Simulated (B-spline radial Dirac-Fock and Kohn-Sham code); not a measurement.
**Electron momentum distribution of Fm⁶⁴⁺: Compton profiles**

System: Fm⁶⁴⁺ in the configuration 1s2 2s2 2p6 3s2 3p6 3d10 4s2 4p6.

These are calculated numbers from an atomic code on a B-spline grid; the model is the impulse approximation on Dirac-Fock densities. pz is in atomic units of momentum; subshell profiles are per electron, for a selection of subshells; open shells are spread over both j values by their weights.

| pz | J total | J 2p3/2 | J 3s1/2 | J 3p1/2 | J 4p3/2 |
| --- | --- | --- | --- | --- | --- |
| 0 | 1.162 | 0.0138 | 0.0501 | 0.0292 | 0.0591 |
| 0.6 | 1.159 | 0.0138 | 0.0499 | 0.0292 | 0.0591 |
| 0.8 | 1.157 | 0.0138 | 0.0497 | 0.0292 | 0.0591 |
| 1 | 1.153 | 0.0138 | 0.0495 | 0.0292 | 0.0591 |
| 1.2 | 1.149 | 0.0138 | 0.0492 | 0.0292 | 0.0590 |
| 1.4 | 1.145 | 0.0138 | 0.0489 | 0.0292 | 0.0590 |
| 1.6 | 1.139 | 0.0138 | 0.0486 | 0.0292 | 0.0589 |
| 1.8 | 1.133 | 0.0138 | 0.0482 | 0.0292 | 0.0587 |
| 2 | 1.126 | 0.0138 | 0.0477 | 0.0292 | 0.0585 |
| 2.5 | 1.106 | 0.0138 | 0.0464 | 0.0291 | 0.0578 |
| 3 | 1.081 | 0.0138 | 0.0449 | 0.0291 | 0.0565 |
| 4 | 1.019 | 0.0138 | 0.0412 | 0.0289 | 0.0522 |
| 5 | 0.9437 | 0.0138 | 0.0369 | 0.0286 | 0.0454 |
| 7 | 0.7834 | 0.0137 | 0.0276 | 0.0274 | 0.0283 |
| 10 | 0.5982 | 0.0136 | 0.0154 | 0.0236 | 0.0101 |
| 15 | 0.4259 | 0.0129 | 0.00546 | 0.0142 | 0.00631 |
| 20 | 0.2870 | 0.0116 | 0.00400 | 0.00644 | 0.00388 |
| 30 | 0.1288 | 0.00792 | 0.00300 | 0.00131 | 0.000567 |
| 40 | 0.06719 | 0.00463 | 0.00110 | 0.00108 | 0.000473 |
| 60 | 0.02372 | 0.00132 | 0.000141 | 0.000670 | 0.000195 |
| 100 | 0.005979 | 0.000122 | 9.97e-05 | 0.000122 | 1.74e-05 |

J(0) = 1.162. The 4p3/2 subshell gives the largest part, 20 %.

Mean momentum ⟨p⟩ by subshell (a.u.): 1s1/2 132, 2s1/2 46.9, 2p1/2 60.3, 2p3/2 45.7, 3s1/2 23.3, 3p1/2 27.6, 3p3/2 23.4, 3d3/2 27.8, 3d5/2 26.7, 4s1/2 14.2, 4p1/2 15.9, 4p3/2 14.4.
